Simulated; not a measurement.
Program: an electronic-structure code. Geometries: PBE0-D4/def2-TZVP. ΔE: electronic, gas phase. CCSD(T)/CBS adds triple-zeta CCSD(T) − MP2 to the extrapolated MP2 energy (def2 sets, frozen cores). Functionals use def2-TZVPP. B3LYP here is the variant with VWN-RPA as its local correlation; programs differ in this. For Br outer-core shells are correlated without core-valence functions, which leaves a few kJ/mol of doubt a bond. Scalar relativity is left out up to krypton. Each species was taken in one conformer, which may not be the lowest. Close contacts that the SMILES don't draw, and that count in the energies: Br···Al 2.71 Å in `O=[C]([AlH2])CBr`.

Consider the ligand exchange at the Al–C bond: `O=[C]([AlH2])CBr` + `NC(O)=S` → `NC(=S)[O][AlH2]` + `O=CCBr`.

`O=[C]([AlH2])CBr`:

```xyz
9

O     1.554    1.212   -0.733
C     0.669    0.500   -0.336
Al   -0.153   -1.243   -1.023
C    -0.048    0.929    0.965
Br   -1.401   -0.465    1.254
H    -1.249   -1.145   -2.164
H     0.584   -2.599   -0.660
H    -0.570    1.880    0.867
H     0.613    0.931    1.831
```

`NC(O)=S`:

Z-matrix (Å, degrees):
```
N
C 1 1.335
H 1 1.002 2 118.9
H 1 1.005 2 120.7 3 -179.9
O 2 1.337 1 111.1 3 179.9
S 2 1.647 1 125.7 3 -0.1
H 5 0.966 2 105.9 1 180.0
```

`NC(=S)[O][AlH2]`:

```xyz
9

N     0.124    0.059    1.441
C    -0.458    0.896    0.560
S    -1.216    2.283    1.008
O    -0.370    0.511   -0.707
Al    0.245   -0.739   -1.691
H     0.582   -0.788    1.149
H     0.088    0.297    2.415
H     0.005   -0.606   -3.235
H     1.000   -1.912   -0.941
```

`O=CCBr`:

Z-matrix (Å, degrees):
```
C
C 1 1.503
Br 1 1.938 2 108.6
H 1 1.087 2 111.1 3 119.6
H 1 1.091 2 110.7 3 -116.6
O 2 1.197 1 122.9 3 -128.7
H 2 1.109 1 115.1 3 51.5
```

**Question.** Is it downhill or uphill in electronic energy at CCSD(T)/CBS, and by how much? (Best estimate.)

**Answer.** Computed: Downhill: ΔE = -92.6 kJ/mol.

**Question.** What do these levels give: PBE-D4, r2SCAN-D4, r2SCAN, B3LYP, HF/def2-TZVPP, MP2/def2-TZVPP, SCS-MP2/def2-TZVPP, CCSD/def2-TZVPP, CCSD(T)/def2-TZVPP, HF/CBS(def2), MP2/CBS(def2), CCSD/CBS(def2)? (An estimate is asked.)

**Answer.** Computed: PBE-D4 -76.8, r2SCAN-D4 -87.7, r2SCAN -87.8, B3LYP -102.5, HF/def2-TZVPP -121.2, MP2/def2-TZVPP -99.1, SCS-MP2/def2-TZVPP -103.3, CCSD/def2-TZVPP -100.6, CCSD(T)/def2-TZVPP -95.3, HF/CBS(def2) -123.7, MP2/CBS(def2) -96.4, CCSD/CBS(def2) -97.8 kJ/mol.

Largest T1 diagnostic among the species: 0.017.

In def2-TZVPP, CCSD(T) changes the Hartree–Fock value by +25.9 kJ/mol (the triples alone add +5.2 kJ/mol) and MP2 changes it by +22.1 kJ/mol. From PBE to PBE0 (25 % exact exchange), in def2-TZVPP and without D4, ΔE moves by −6.6 kJ/mol.

Wall-clock times of runs on species here (7 to 9 atoms): PBE-D4/def2-TZVPP single point (4 runs), 1.8 to 2.8 s each; PBE0-D4/def2-TZVPP single point (4 runs), 2 to 3.6 s each; r2SCAN-D4/def2-TZVPP single point (4 runs), 2.6 to 5.5 s each; PBE0-D4/def2-TZVP relaxation (4 runs), 23 to 35 s each; CCSD(T)/def2-TZVPP single point (4 runs), 47 s to 3.4 min each; PBE0-D4/def2-TZVP vibrational analysis (3 runs), 68 s to 2.6 min each. They ran on 2 to 4 threads of various Arm Neoverse and Intel Xeon processors. The hosts were shared, and the program was a development build.
